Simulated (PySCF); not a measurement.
Geometries of 3 isomers of C2H7ClSi, from PBE0-D3(BJ)/def2-SVP geometry optimisation, gas phase in PySCF 2.14.0. One conformer each, no zero-point energy, no frequencies.

**Question.** Which isomer lies lowest at this level?
A.
```xyz
11
angstrom
Si    -1.216    0.356    0.017
C      0.649    0.680   -0.003
C      1.481   -0.575    0.120
Cl     3.242   -0.221    0.093
H     -1.599   -0.546   -1.113
H     -1.616   -0.301    1.300
H     -1.952    1.648   -0.120
H      0.898    1.207   -0.939
H      0.889    1.374    0.820
H      1.295   -1.273   -0.708
H      1.288   -1.105    1.064
```
B.
```xyz
11
angstrom
C     -1.414   -0.701    0.156
Si    -0.140    0.572   -0.336
C      1.602    0.016    0.043
Cl    -0.507    2.313    0.750
H     -1.250   -1.642   -0.393
H     -2.431   -0.344   -0.066
H     -1.353   -0.916    1.234
H     -0.283    0.929   -1.778
H      1.727   -0.137    1.126
H      2.336    0.765   -0.287
H      1.822   -0.935   -0.469
```
C.
```xyz
11
angstrom
C     -1.468    0.028   -0.034
C     -0.108   -0.646   -0.198
Si     1.330    0.483    0.207
Cl     3.110   -0.548   -0.079
H     -1.570    0.906   -0.692
H     -1.630    0.373    1.000
H     -2.291   -0.660   -0.280
H      0.034   -1.007   -1.231
H     -0.025   -1.536    0.448
H      1.346    1.680   -0.684
H      1.283    0.934    1.629
```

**Answer.** B. That is chlorodimethylsilane, `C[SiH](C)Cl`, 13.2 kcal/mol below the next.

```json
{"SMILES": "C[SiH](C)Cl", "atoms numbered as above": "[CH3:1][SiH:2]([CH3:3])[Cl:4]", "E (Eh)": "-829.53151", "relative (kcal/mol)": "0.0", "relative (kJ/mol)": "0.0", "dipole (D)": "2.14"}
{"SMILES": "CC[SiH2]Cl", "atoms numbered as above": "[CH3:1][CH2:2][SiH2:3][Cl:4]", "E (Eh)": "-829.51042", "relative (kcal/mol)": "13.2", "relative (kJ/mol)": "55.4", "dipole (D)": "2.01"}
{"SMILES": "[SiH3]CCCl", "atoms numbered as above": "[SiH3:1][CH2:2][CH2:3][Cl:4]", "E (Eh)": "-829.45152", "relative (kcal/mol)": "50.2", "relative (kJ/mol)": "210.0", "dipole (D)": "1.42"}
```

Cost: 3 timed runs behind this (PBE0-D3(BJ)/def2-SVP geometry optimisation; inputs of 11 atoms) took 12 to 14 s of wall time each, on one thread of Intel Xeon Platinum 8375C (where recorded). Some hosts were shared, so the times are rough.
